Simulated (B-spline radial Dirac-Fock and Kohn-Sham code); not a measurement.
**Magnetic form factor of the 5f shell of Am⁺**

System: the Am⁺ ion, [Rn] 5f7 6d1 (not the ground configuration).

Input of the calculation (task.json; shells as n, l, electrons):

```json
{"items": [{
  "Z": 95,
  "q": 1,
  "cfg": [[1, 0, 2], [2, 0, 2], [2, 1, 6], [3, 0, 2], [3, 1, 6], [3, 2, 10], [4, 0, 2], [4, 1, 6], [4, 2, 10], [4, 3, 14], [5, 0, 2], [5, 1, 6], [5, 2, 10], [5, 3, 7], [6, 0, 2], [6, 1, 6], [6, 2, 1]],
  "A": 243,
  "rrms": 5.9048,
  "do": ["scatter"],
  "s": [0.0, 0.1, 0.11, 0.13, 0.16, 0.18, 0.22, 0.25, 0.3, 0.35, 0.41, 0.48, 0.56, 0.66, 0.78, 0.91, 1.07, 1.26, 1.48, 1.73, 2.04, 2.39, 2.8],
  "pz": [0, 0.1, 0.14, 0.19, 0.26, 0.36, 0.5, 0.68, 0.94, 1.3, 1.8, 2.5, 3.4, 4.7, 6.4, 8.9, 12.0, 17.0, 23.0, 32.0, 44.0],
  "hv_scatter": [1000, 2000, 5000, 8047.8, 17479.3, 20000, 200000, 500000]
}]}
```

Run with: `python xray_run.py task.json out`

The computed values come from a radial atomic solver: Dirac-Fock orbitals of the configuration average with a finite nucleus. ⟨j_K⟩ is the integral of the 5f radial density with the spherical Bessel function j_K(4πsr), s = sin θ/λ.

```
s (Å⁻¹)     ⟨j0⟩     ⟨j2⟩    ⟨j4⟩    ⟨j6⟩
      0   1.0000   0.0000  0.0000  0.0000
    0.1   0.8547   0.0554  0.0019  0.0001
   0.11   0.8280   0.0649  0.0027  0.0001
   0.13   0.7710   0.0846  0.0048  0.0003
   0.16   0.6801   0.1139  0.0094  0.0007
   0.18   0.6183   0.1322  0.0134  0.0013
   0.22   0.4977   0.1637  0.0233  0.0030
   0.25   0.4134   0.1817  0.0320  0.0049
    0.3   0.2899   0.2002  0.0474  0.0093
   0.35   0.1903   0.2055  0.0626  0.0150
   0.41   0.1017   0.1979  0.0786  0.0230
   0.48   0.0347   0.1759  0.0923  0.0327
   0.56  -0.0056   0.1423  0.1005  0.0433
   0.66  -0.0213   0.0985  0.1007  0.0538
   0.78  -0.0152   0.0543  0.0899  0.0612
   0.91   0.0001   0.0218  0.0712  0.0625
   1.07   0.0152   0.0017  0.0468  0.0569
   1.26   0.0220  -0.0040  0.0234  0.0445
   1.48   0.0193  -0.0001  0.0070  0.0288
```

Radial moments of the shell: ⟨r²⟩ = 2.202, ⟨r⁴⟩ = 11.78, ⟨r⁶⟩ = 141.3 in powers of bohr.
